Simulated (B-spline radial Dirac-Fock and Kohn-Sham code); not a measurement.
**Binding energies of Db³⁵⁺ at several levels of theory**

System: Db³⁵⁺, [Xe] 4f14 5d2 (predicted ground configuration).

The density-functional columns are spherical, spin-unpolarised Dirac-Kohn-Sham results without Breit or QED terms: −ε is minus the orbital energy of the initial state and ΔSCF the difference of two total energies. The reference in the last column comes from relaxed Dirac-Fock hole states (ΔSCF) with Breit and QED corrections and a finite nucleus. All numbers are from a radial atomic solver, in eV; a selection of levels is shown. The Kohn-Sham columns are given as differences from the reference. For the 1s level of heavy atoms much of the gap between ΔSCF and the reference is the Breit and QED part, -1186.9 eV here; for other levels the error of the functional can be larger.

| level | LDA −ε − DF | LDA ΔSCF − DF | Dirac-Fock |
| --- | --- | --- | --- |
| 1s | +210.3 | +1205.0 | 161881.1 |
| 2s | -196.2 | +14.3 | 33041.3 |
| 2p1/2 | -88.9 | +188.5 | 32023.4 |
| 2p3/2 | -176.6 | +21.1 | 24546.8 |
| 3s | -149.6 | -74.6 | 9596.2 |
| 3p1/2 | -116.4 | -35.3 | 9129.2 |
| 3p3/2 | -123.7 | -55.8 | 7329.9 |
| 3d3/2 | -96.2 | -16.5 | 6620.8 |
| 3d5/2 | -101.3 | -25.6 | 6292.6 |
| 4s | -94.4 | -54.8 | 3455.6 |
| 4p1/2 | -80.3 | -40.2 | 3234.8 |
| 4p3/2 | -79.2 | -43.4 | 2723.3 |
| 4d3/2 | -61.1 | -24.4 | 2380.5 |
| 4d5/2 | -61.0 | -25.3 | 2291.5 |
| 4f5/2 | -39.3 | -1.2 | 1844.5 |
| 4f7/2 | -40.1 | -2.5 | 1819.4 |
| 5s | -30.8 | -7.7 | 1582.1 |
| 5p1/2 | -18.8 | +4.2 | 1477.2 |
| 5p3/2 | -20.1 | +0.5 | 1313.7 |
| 5d | -16.7 | +3.0 | 1150.5 |

Values without a named source are computed, but for edge energies of neutral atoms, which are taken from tables.
